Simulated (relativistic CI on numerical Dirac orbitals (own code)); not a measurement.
Radial parameters of Pa46+

Computed by Dirac-Coulomb-Breit CI, KLI orbitals optimised for each configuration, QED by a radiative potential, unscaled Slater integrals (own radial code, finite nucleus).

Slater integrals F^k, G^k are unscaled and averaged over j, outside the closed core [Ar] 3d10; ζ comes from projecting the Hamiltonian with its Breit term on Σ l·s of the shell.

- 4s2 4p6 4d9: ζ(4d) = 165870 cm⁻¹; <r>(4d) = 0.322, <r^2>(4d) = 0.1187 (bohr units).
- 4s2 4p6 4d8 4f: F^2(4d,4d) = 310040, F^4(4d,4d) = 211030, ζ(4d) = 165700, F^2(4d,4f) = 313030, F^4(4d,4f) = 203110, G^1(4d,4f) = 311460, G^3(4d,4f) = 217780, G^5(4d,4f) = 160930, ζ(4f) = 33878 cm⁻¹; <r>(4d) = 0.3222, <r^2>(4d) = 0.1189, <r>(4f) = 0.2981, <r^2>(4f) = 0.1007 (bohr units).
- 4s2 4p5 4d10: ζ(4p) = 1.4024e+06 cm⁻¹; <r>(4p) = 0.3199, <r^2>(4p) = 0.1163 (bohr units).

Question: Give the Racah parameters of the d shell in 4s2 4p6 4d8 4f.

Answer: B = F²/49 − 5F⁴/441 = 3935 cm⁻¹ and C = 35F⁴/441 = 16749 cm⁻¹.

Averages of the first 10 configurations, taken without configuration mixing, which lowers the lowest level and can move excited configurations by several eV; other configurations of the list can lie among them:

| Configuration | Parity | States | Average energy above the lowest level (eV) |
| --- | --- | --- | --- |
| 4s2 4p6 4d9 | even | 10 | 22.5 |
| 4s2 4p6 4d8 4f | odd | 630 | 336.5 |
| 4s2 4p5 4d10 | odd | 6 | 397.6 |
| 4s2 4p5 4d9 4f | even | 840 | 708.4 |
| 4s 4p6 4d10 | even | 2 | 733.9 |
| 4s 4p6 4d9 4f | odd | 280 | 1045.0 |
| 4s2 4p6 4d8 5s | even | 90 | 793.6 |
| 4s2 4p6 4d7 4f 5s | odd | 3360 | 1107.0 |
| 4s2 4p6 4d8 5p | odd | 270 | 936.7 |
| 4s2 4p6 4d8 5d | even | 450 | 1097.2 |

The run behind this needed 1.2 s of wall time on one thread of Arm Neoverse N1. The host was shared, so the time is rough.
